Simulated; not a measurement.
The numbers below are computed, except where a source is named.
Se4+, 30 electrons, occupied as [Ar] 3d10 4s2. Code: a radial shooting solver on a logarithmic mesh with Libxc functionals. Model: scalar-relativistic Kohn-Sham, revPBE, spin-unpolarised, spherical densities, point nucleus.

Unscreened Slater integrals over Kohn-Sham orbitals (hartree).

integral      value
F0(4s,4s)   0.56537
F0(4s,3d)   0.71356
G2(4s,3d)  0.068764
F0(4s,3p)   0.71830
G1(4s,3p)  0.052806
F0(4s,3s)   0.72013
G0(4s,3s)  0.038906
F0(3d,3d)    1.4735
F2(3d,3d)   0.70122
F4(3d,3d)   0.44023
F0(3d,3p)    1.4966
F2(3d,3p)   0.71719
G1(3d,3p)   0.87083
G3(3d,3p)   0.53801
F0(3d,3s)    1.5137
G2(3d,3s)   0.66410
F0(3p,3p)    1.5343
F2(3p,3p)   0.76907
F0(3p,3s)    1.5512
G1(3p,3s)    1.0261
F0(3s,3s)    1.5700

Timing: the calculation behind this took 0.11 s on one thread (processor not recorded).
